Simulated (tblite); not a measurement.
Compound: C5H12SSi.
SMILES with atom numbers: `[CH2:1]=[CH:2][S:3][CH2:4][CH2:5][CH2:6][SiH3:7]` (hydrogens: H8, H9 on C1; H10 on C2; H11, H12 on C4; H13, H14 on C5; H15, H16 on C6; H17, H18, H19 on Si7)

Structure optimised with GFN2-xTB, isolated species.

**Question.** List the bond lengths, angles and torsions at this level.

**Answer.** 
```
                     bond  length (pm)   order
                    C1=C2        132.3  double
                    C2–S3        174.7  single
                    S3–C4        182.8  single
                    C4–C5        152.1  single
                    C5–C6        152.5  single
                   C6–Si7        190.4  single
                    C1–H8        107.6  single
                    C1–H9        107.5  single
                   C2–H10        107.9  single
           C4–H11, C4–H12        109.1  single
           C5–H13, C5–H14        109.2  single
           C6–H15, C6–H16        109.2  single
Si7–H17, Si7–H18, Si7–H19        146.3  single
```

Bonds in one row agree within 1 pm and their mean is given. Orders are formal, as drawn. A selection of angles:
```
      angle  degrees
   C2–C1–H8    120.3
   C2–C1–H9    123.4
   H8–C1–H9    116.3
   C1–C2–S3    128.3
  C1–C2–H10    121.9
  S3–C2–H10    109.8
   C2–S3–C4    103.3
   S3–C4–C5    109.7
  S3–C4–H11    107.7
  C5–C4–H11    110.9
 H11–C4–H12    109.8
   C4–C5–C6    111.3
  C4–C5–H13    109.0
  C6–C5–H13    110.0
 H13–C5–H14    107.5
  C5–C6–Si7    112.9
  C5–C6–H15    109.0
 Si7–C6–H15    109.9
 H15–C6–H16    106.3
 C6–Si7–H17    108.5
H17–Si7–H18    110.1
```

Dihedral angles: C1–C2–S3–C4 0° (synperiplanar); C2–S3–C4–C5 179° (antiperiplanar); S3–C4–C5–C6 179° (antiperiplanar); C4–C5–C6–Si7 -179° (antiperiplanar).

The C–C distances run from 1.323 Å (C1=C2, drawn double) to 1.525 Å (C5–C6, drawn single), a spread of 0.202 Å. Of the pairs four or more bonds apart, C4···H9 is among the closest relative to their van der Waals radii: 2.67 Å, 92 % of the sum of Bondi's values. The C–S distances run from 1.747 Å (C2–S3, drawn single) to 1.828 Å (S3–C4, drawn single), a spread of 0.081 Å. The 7 heavy atoms lie in one plane (0.007 Å rms). Si7 (SiH3 silicon) is tetrahedral (angles from 108.5° to 110.1°).

Its GFN2-xTB frequencies are all real (lowest 37 cm⁻¹). One conformer, not necessarily the lowest. 3 starts were optimised and ended at 0.00, 0.19 and 1.05 kcal/mol (GFN2-xTB); the lowest of these is shown.

These are computed values.

Wall-clock times with 19 atoms in the input: GFN2-xTB harmonic vibrations run, 0.62 s; GFN2-xTB geometry optimisation, 0.91 s. They ran on one thread of Arm Neoverse V2. Each time covers all that its run computed. The hosts were shared with other jobs.
